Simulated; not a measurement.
Problem. All-electron atom: Db0.5+ in [Rn] 5f14 6d(up 1.5, down 1.5) 7s(up 1, down 0.5) (fractional occupations, a model configuration). Method: scalar-relativistic Kohn-Sham, r2SCAN, spin-polarised, spherical densities, finite nucleus; meta-GGA in the generalised Kohn-Sham scheme; Fermi nuclear charge, rms radius 5.96 fm (estimated from 0.836 A^(1/3) + 0.57 fm); computed with a radial shooting solver on a logarithmic mesh with Libxc functionals. Some entries of the table are withheld. Estimate them.

orbital,occ.,eigenvalue (hartree),r(max) (bohr)
1s up,1,-5945.995,0.006211
1s down,1,-5945.995,0.006211
2s up,1,-1175.139,0.03878
2s down,1,-1175.139,0.03878
2p up,3,-920.9123,0.03475
2p down,3,-920.9123,0.03475
3s up,1,-309.6382,0.1111
3s down,1,-309.6380,0.1111
3p up,3,-240.8938,0.1175
3p down,3,-240.8937,0.1175
3d up,5,-193.1132,0.09694
3d down,5,-193.1131,0.09694
4s up,1,-85.34639,0.2463
4s down,1,-85.34613,0.2463
4p up,3,-62.98060,0.2700
4p down,3,-62.98031,0.2700
4d up,5,-44.68218,0.2725
4d down,5,-44.68187,0.2725
4f up,7,-26.81719,0.2319
4f down,7,-26.81691,0.2319
5s up,1,-20.59125,0.4975
5s down,1,-20.59096,0.4975
5p up,3,-13.36016,0.5610
5p down,3,-13.35985,0.5610
5d up,5,-6.91993,0.6209
5d down,5,-6.91937,0.6209
6s up,1,-3.26753,1.025
6s down,1,-3.26745,1.025
6p up,3,-1.52454,1.250
6p down,3,-1.52362,1.249
5f up,7,-1.01186,0.7203
5f down,7,-1.01102,0.7203
7s up,1,(1),(2)
7s down,0.5,(3),(4)
6d up,1.5,-0.23155,1.813
6d down,1.5,-0.22037,1.796

Solution. 
(1) 7s up eigenvalue (hartree): -0.36278
(2) 7s up r(max) (bohr): 2.626
(3) 7s down eigenvalue (hartree): -0.33873
(4) 7s down r(max) (bohr): 2.621

Run time: the calculation behind this needed 0.26 s on one thread (processor not recorded).
